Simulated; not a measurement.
Reactions of GeH₁₂Si₄, SMILES `[SiH3][SiH2][GeH2][SiH2][SiH3]`.

Gas-phase electronic energies from the program, PBE0-D4/def2-TZVP geometries. CBS: MP2 limit from def2 TZ/QZ plus the TZ coupled-cluster correction, frozen cores. This one scheme is used for every species. Functionals use def2-TZVPP. For Ge outer-core shells are correlated without core-valence functions, which leaves a few kJ/mol of doubt a bond. Scalar relativity is left out up to krypton. Each species was taken in one conformer, which may not be the lowest.

```
                                                                                                                                 reaction  ωB97X-V (kcal/mol)  PBE0-D4 (kcal/mol)  B2PLYP (kcal/mol)  ωB97M-V (kcal/mol)
                                                                 `[SiH3][SiH2][GeH2][SiH2][SiH3]` → `[GeH2]` + `[SiH3][SiH2][SiH2][SiH3]`                50.5                52.5               46.8                47.8
                                                    `[SiH3][SiH2][GeH2][SiH2][SiH3]` + `BNC` → `BN(C)[SiH2][SiH3]` + `[SiH3][SiH2][GeH3]`                -0.6                 2.6               -1.2                -1.0
                                                             `[SiH3][SiH2][GeH2][SiH2][SiH3]` + H₂O → `[OH][GeH2][SiH2][SiH3]` + disilane                 2.3                 6.7                0.7                 3.2
                                       `[SiH3][SiH2][GeH2][SiH2][SiH3]` + `[NH2][GeH3]` → `[SiH3][SiH2][NH][GeH3]` + `[SiH3][SiH2][GeH3]`                -4.9                -1.9               -6.2                -5.0
                                                       `[SiH3][SiH2][GeH2][SiH2][SiH3]` + CH₃OH → `CO[SiH2][SiH3]` + `[SiH3][SiH2][GeH3]`               -12.7                -8.5              -14.6               -12.6
                                      `[SiH3][SiH2][GeH2][SiH2][SiH3]` + `BN[SiH2]Cl` → `BN([SiH2][SiH3])[SiH2]Cl` + `[SiH3][SiH2][GeH3]`                -1.7                 1.1               -1.8                -2.0
                                 `[SiH3][SiH2][GeH2][SiH2][SiH3]` + `[CH3][AlH][OH]` → `[CH3][AlH][O][SiH2][SiH3]` + `[SiH3][SiH2][GeH3]`               -17.3               -13.5              -18.6               -17.1
                                                                  `[SiH3][SiH2][GeH2][SiH2][SiH3]` + H₂ → `[SiH3][SiH2][GeH3]` + disilane                 1.4                 4.2               -0.3                 1.9
                                          `[SiH3][SiH2][GeH2][SiH2][SiH3]` + `[SiH3][GeH3]` → `[SiH3][SiH2][GeH2][SiH2][GeH3]` + disilane                 0.0                 0.0                0.0                 0.0
`[SiH3][SiH2][GeH2][SiH2][SiH3]` + `[SiH3][SiH2][SiH2][SiH2][GeH3]` → `[SiH3][SiH2][SiH2][GeH2][SiH2][SiH3]` + `[SiH3][SiH2][SiH2][GeH3]`                 0.0                 0.0                0.2                 0.0
```

**Question.** Give the CCSD(T)/CBS values in the same order. (Estimate.)

**Answer.** The program gave: 50.6, -0.3, 5.3, -4.3, -11.4, -1.4, -16.2, 3.3, -0.1, -0.1 kcal/mol.

Largest T1 diagnostic: 0.014, for `[SiH3][SiH2][SiH2][SiH3]`.

Wall-clock times of runs on species here (2 to 20 atoms): PBE0-D4/def2-TZVPP single point (23 runs), 0.05 to 7 s each on 2 to 8 threads, plus one NVIDIA H100 GPU for 5 of the runs; wB97X-V/def2-TZVPP single point (23 runs), 0.15 to 15 s each on 2 to 8 threads, plus one NVIDIA H100 GPU for 5 of the runs; B97M-V/def2-TZVPP single point (21 runs), 0.15 to 14 s each on 2 to 8 threads, plus one NVIDIA H100 GPU for 4 of the runs; PBE0-D4/def2-TZVP relaxation (23 runs), 0.15 s to 2.1 min each on 2 to 8 threads, plus one NVIDIA H100 GPU for 5 of the runs; CCSD(T)/def2-TZVPP single point (23 runs), 0.1 s to 18 min each on 2 to 8 threads, plus one NVIDIA H100 GPU for 5 of the runs; PBE0-D4/def2-TZVP vibrational analysis (17 runs), 0.15 s to 4.5 min each on 2 to 8 threads. They ran on various AMD EPYC, Arm Neoverse and Intel Xeon processors (where recorded). Some hosts and some GPUs were shared, so the times are rough. The program was a development build.
